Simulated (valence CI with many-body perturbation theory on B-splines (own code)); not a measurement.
Values are calculated unless marked as measured or tabulated.
**Level structure of Ac38+**

Method: relativistic CI+MBPT: five valence electrons over a frozen Dirac-Fock core [Kr] 4d10, radial functions for each j: 7 s, 7 p, 7 d, 7 f, 4 g, 2 h, with the one-electron correlation potential Σ1 (screened to all orders), the two-electron term Σ2, the three-electron term Σ3, Breit, model QED; selected single and double excitations, second order for the rest, scaled by the run's own slope (own B-spline code, finite nucleus).

The last digits are not significant, and no measured levels were compared; by estimate large intervals hold to a few tenths of a per cent, small ones and those within an open d or f shell to about a per cent. Core correlation moves these levels by up to 8300 cm⁻¹, and in measured spectra 5 to 20 % of such shifts remained as error; rates that hang on mixing are uncertain with them. Among the levels kept, up to 630 cm⁻¹ of a level comes from second order outside the variational space, and about a tenth of that is noise between levels of different J, which matters for small intervals. Only levels of the ground parity were solved; by the run's estimate the other parity begins above the list, which can be wrong where configurations are misplaced.

Levels 1 to 45 of 51, with energies above the lowest level, (4f5/2^5) J=5/2. "Leading %" is the weight of the configuration and term that name the level; weights of strongly mixed levels are sums over their largest components and can fall short. In the jj column 3d3/2^4 stands for four electrons in 3d with j = 3/2.

```csv
No.,Configuration,Term,J,E (cm⁻¹),Leading %,Leading jj,Second component
1,4f5,4G°,5/2,0.0,36,4f5/2^5 (88 %),28 % 4f5 6H°
2,4f5,6H°,7/2,60837,54,4f5/2^4 4f7/2 (90 %),31 % 4f5 4G°
3,4f5,6H°,5/2,72557,31,4f5/2^4 4f7/2 (83 %),17 % 4f5 6F°
4,4f5,6F°,3/2,78152,41,4f5/2^4 4f7/2 (92 %),33 % 4f5 4F°
5,4f5,6F°,1/2,87415,54,4f5/2^4 4f7/2 (82 %),31 % 4f5 4D°
6,4f5,6H°,9/2,93665,50,4f5/2^4 4f7/2 (66 %),13 % 4f5 4I°
7,4f5,2L°,15/2,101270,25,4f5/2^4 4f7/2 (95 %),21 % 4f5 4M°
8,4f5,6H°,11/2,107810,29,4f5/2^4 4f7/2 (74 %),23 % 4f5 4I°
9,4f5,6F°,7/2,112390,36,4f5/2^4 4f7/2 (59 %),19 % 4f5 4F°
10,4f5,4I°,13/2,113790,24,4f5/2^4 4f7/2 (79 %),17 % 4f5 4L°
11,4f5,6F°,9/2,131900,24,4f5/2^4 4f7/2 (63 %),17 % 4f5 4G°
12,4f5,6F°,5/2,146280,37,4f5/2^3 4f7/2^2 (51 %),17 % 4f5 4P°
13,4f5,4G°,11/2,151520,29,4f5/2^4 4f7/2 (54 %),18 % 4f5 6F°
14,4f5,4I°,9/2,158880,34,4f5/2^3 4f7/2^2 (78 %),17 % 4f5 2H°
15,4f5,6H°,5/2,159720,22,4f5/2^3 4f7/2^2 (74 %),19 % 4f5 2F°
16,4f5,4M°,15/2,163880,33,4f5/2^3 4f7/2^2 (91 %),28 % 4f5 4I°
17,4f5,4F°,3/2,165140,46,4f5/2^3 4f7/2^2 (83 %),32 % 4f5 6F°
18,4f5,4K°,11/2,167200,36,4f5/2^3 4f7/2^2 (69 %),28 % 4f5 6H°
19,4f5,6H°,13/2,169560,39,4f5/2^3 4f7/2^2 (74 %),36 % 4f5 4L°
20,4f5,6P°,3/2,171070,31,4f5/2^4 4f7/2 (62 %),28 % 4f5 4P°
21,4f5,2P°,1/2,175900,60,4f5/2^3 4f7/2^2 (80 %),32 % 4f5 6F°
22,4f5,4M°,17/2,180530,56,4f5/2^3 4f7/2^2 (98 %),19 % 4f5 4L°
23,4f5,4H°,7/2,181080,35,4f5/2^3 4f7/2^2 (71 %),23 % 4f5 6F°
24,4f5,4G°,7/2,187800,38,4f5/2^3 4f7/2^2 (74 %),18 % 4f5 2G°
25,4f5,6F°,9/2,197030,28,4f5/2^3 4f7/2^2 (56 %),27 % 4f5 4I°
26,4f5,4L°,15/2,199010,52,4f5/2^3 4f7/2^2 (92 %),23 % 4f5 4K°
27,4f5,4H°,9/2,199430,31,4f5/2^3 4f7/2^2 (88 %),31 % 4f5 4G°
28,4f5,4M°,19/2,201670,39,4f5/2^3 4f7/2^2 (89 %),30 % 4f5 2N°
29,4f5,2D°,5/2,203270,25,4f5/2^3 4f7/2^2 (51 %),21 % 4f5 2F°
30,4f5,4H°,11/2,205720,26,4f5/2^3 4f7/2^2 (82 %),22 % 4f5 4I°
31,4f5,2N°,21/2,205990,46,4f5/2^3 4f7/2^2 (94 %),29 % 4f5 4M°
32,4f5,4K°,13/2,209320,55,4f5/2^3 4f7/2^2 (90 %),28 % 4f5 2K°
33,4f5,2M°,17/2,209370,46,4f5/2^3 4f7/2^2 (95 %),28 % 4f5 2L°
34,4f5,4P°,3/2,210510,32,4f5/2^3 4f7/2^2 (68 %),18 % 4f5 2D°
35,4f5,4I°,13/2,213240,33,4f5/2^3 4f7/2^2 (92 %),26 % 4f5 2K°
36,4f5,4F°,5/2,215220,42,4f5/2^3 4f7/2^2 (79 %),33 % 4f5 4G°
37,4f5,6P°,7/2,215420,30,4f5/2^3 4f7/2^2 (62 %),30 % 4f5 4D°
38,4f5,4F°,9/2,221730,26,4f5/2^3 4f7/2^2 (82 %),19 % 4f5 2G°
39,4f5,2I°,11/2,223440,27,4f5/2^3 4f7/2^2 (48 %),22 % 4f5 4K°
40,4f5,2K°,15/2,229420,33,4f5/2^3 4f7/2^2 (72 %),22 % 4f5 4I°
41,4f5,4G°,5/2,230720,34,4f5/2^3 4f7/2^2 (83 %),31 % 4f5 6P°
42,4f5,4G°,7/2,235810,33,4f5/2^3 4f7/2^2 (72 %),19 % 4f5 4H°
43,4f5,2H°,11/2,238700,47,4f5/2^3 4f7/2^2 (76 %),18 % 4f5 4I°
44,4f5,2D°,3/2,240440,24,4f5/2^3 4f7/2^2 (88 %),20 % 4f5 6P°
45,4f5,4F°,7/2,242460,19,4f5/2^3 4f7/2^2 (71 %),19 % 4f5 4D°
```

Where two levels of one J and parity lie close, their mixing, g and order are uncertain.

The ionisation energy to 4f4 5I_4 of the next ion comes out as 1670.3 eV (NIST: 1680 ± 80 eV (theoretical)). All 51 levels together are meant to be complete up to 252990 cm⁻¹.

Timing: the run behind this took 9.5 min of wall time on one thread of Intel Xeon at 2.3 GHz. The host was shared, so the time is rough.
